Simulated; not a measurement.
`CCOC=O` + `OC(F)[SiH3]` → `O=COC(F)[SiH3]` + `CCO`  (substitution at a C–O bond)

Computed with an electronic-structure code on PBE0-D4/def2-TZVP structures; ΔE is electronic, products minus reactants. CCSD(T)/CBS is the MP2 limit (def2-TZVPP, def2-QZVPP) plus CCSD(T) − MP2 in def2-TZVPP, frozen cores. Functionals use def2-TZVPP. B3LYP here is the variant with VWN-RPA as its local correlation; programs differ in this. One conformer a species, not always the lowest.

```tsv
level	ΔE (kJ/mol)	difference from CCSD(T)/CBS
r2SCAN-D4	24.7	2.3
PBE0-D4	23.5	1.1
B3LYP-D4	23.6	1.2
ωB97M-V	23.4	1.0
B2PLYP	23.1	0.7
PBE	24.1	1.7
r2SCAN	24.8	2.4
PBE0	23.4	1.0
B3LYP	23.2	0.8
HF/def2-TZVPP	21.3	-1.1
SCS-MP2/def2-TZVPP	21.7	-0.7
CCSD/def2-TZVPP	21.3	-1.1
MP2/def2-QZVPP	23.1	0.7
SCS-MP2/def2-QZVPP	22.1	-0.3
HF/CBS(def2)	21.1	-1.3
MP2/CBS(def2)	23.5	1.1
CCSD(T)/CBS	22.4	0
```

Largest T1 diagnostic among the species: 0.015.

CCSD(T)/CBS has its own doubt, a few kJ/mol and more with outer-core shells, so smaller differences from it don't rank the levels.

Wall-clock times of runs on species here (9 to 11 atoms): PBE0-D4/def2-TZVPP single point (4 runs), 1.6 to 3.6 s each; CCSD(T)/def2-TZVPP single point (4 runs), 30 s to 5.2 min each. They ran on 2 to 4 threads of Arm Neoverse V1 or Arm Neoverse V2 (where recorded). Some hosts were shared, and the program was a development build.
